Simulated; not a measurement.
The numbers below are computed, except where a source is named.
Exchange energies: the exact (Fock) value of the Kohn-Sham orbitals and density-functional approximations, as 100 (|E| - |E exact|)/|E exact|, negative where the magnitude is too small. Species: C2+ [He] 2s2; S4+ [Ne] 3s2. Level of theory: non-relativistic Kohn-Sham, PBE, spin-polarised, spherical densities, point nucleus (a radial shooting solver on a logarithmic mesh with Libxc functionals). Every spin shell is full or empty, so the densities are truly spherical. Functionals are evaluated on that one density, not self-consistently.

| functional | C2+ | S4+ |
|---|---|---|
| exact (hartree) | -4.30517 | -23.4997 |
| LDA | -12.83 | -8.19 |
| PW91 | -0.62 | -0.09 |
| PW86 | +0.74 | +0.60 |
| revTPSS | +0.30 | -0.42 |
| SCAN | -0.31 | +0.24 |
| Tao-Mo | +0.67 | -0.08 |
| TASK | -2.71 | -3.10 |
| MVS | -0.54 | -0.31 |

Cost: of two timed runs behind this, the shorter took 0.13 s of wall time and the longer 0.17 s, on one thread (processor not recorded).
